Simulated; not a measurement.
Task: The mean radii <r> (bohr) of the occupied orbitals of an atom or ion are listed with their occupations. All-electron calculation, scalar-relativistic Kohn-Sham, PBEsol, spin-unpolarised, spherical densities, finite nucleus; Fermi nuclear charge, rms radius of each element as measured or else 0.836 A^(1/3) + 0.57 fm. Program: a radial shooting solver on a logarithmic mesh with Libxc functionals.

orbital  occ.      <r>
1s          2  0.01181
2s          2  0.04952
2p          6  0.04751
3s          2   0.1281
3p          6   0.1346
3d         10   0.1231
4s          2   0.2749
4p          6   0.3003
4d         10   0.3102
4f         14   0.2995
5s          2   0.5556
5p          6   0.6310
5d         10   0.7260
6s          2    1.200
6p          6    1.482
5f         11   0.9974

Name the element and its charge.

Result: Z = 101, mendelevium, charge +4: Md4+ in [Rn] 5f11. The 1s radius gives Z: for a bare nucleus <r> = (2 gamma + 1)/(2Z) with gamma = sqrt(1 - (Z/c)^2), 0.01164 bohr for Z = 101, and screening makes it slightly larger (0.01181 here). The occupations add up to 97, and the charge is Z minus that.

Time and hardware: the calculation behind this took 0.24 s (wall time) on one thread of Arm Neoverse N1. The host was shared with other jobs, which can slow a run.
